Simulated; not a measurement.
Results of a calculation; reference values are marked as such.
The nuclear charge of the neptunium ion Np2+ is varied continuously with 91 electrons held in [Rn] 5f5. Level of theory: Dirac Kohn-Sham, PBE, spin-unpolarised, spherical densities, point nucleus; open shells are shared between the two j in proportion to 2j + 1 (a radial shooting solver on a logarithmic mesh with Libxc functionals). By the Hellmann-Feynman theorem dE/dZ = E(electron-nucleus)/Z, the electronic potential at the nucleus.

Z     E (hartree)  E(electron-nucleus)/Z (hartree)   HOMO  e(HOMO) (eV)  <r> HOMO (bohr)
92.5  -28478.7289                         -796.260  5f7/2        -8.050            1.632
92.6  -28558.4320                         -797.803  5f7/2        -9.121            1.597
92.7  -28638.2894                         -799.347  5f7/2       -10.234            1.566
92.8  -28718.3014                         -800.892  5f7/2       -11.387            1.537
92.9  -28798.4679                         -802.440  5f7/2       -12.578            1.511
93    -28878.7894                         -803.989  5f7/2       -13.802            1.487
93.1  -28959.2658                         -805.540  5f7/2       -15.059            1.464
93.2  -29039.8975                         -807.093  5f7/2       -16.347            1.443
93.3  -29120.6846                         -808.649  5f7/2       -17.665            1.424
93.4  -29201.6273                         -810.206  5f7/2       -19.010            1.405
93.5  -29282.7259                         -811.766  5f7/2       -20.383            1.388
93.6  -29363.9806                         -813.328  5f7/2       -21.782            1.371
93.7  -29445.3916                         -814.892  5f7/2       -23.205            1.356
93.8  -29526.9592                         -816.459  5f7/2       -24.654            1.341
93.9  -29608.6835                         -818.028  5f7/2       -26.126            1.326
94    -29690.5649                         -819.600  5f7/2       -27.621            1.313

The central difference of E at Z = 93 is -803.989 hartree, to compare with the third column; the second derivative is -15.5 hartree.

Timing: 16 timed runs behind this took 0.28 to 0.3 s of wall time each (median 0.28 s), on one thread (processor not recorded).
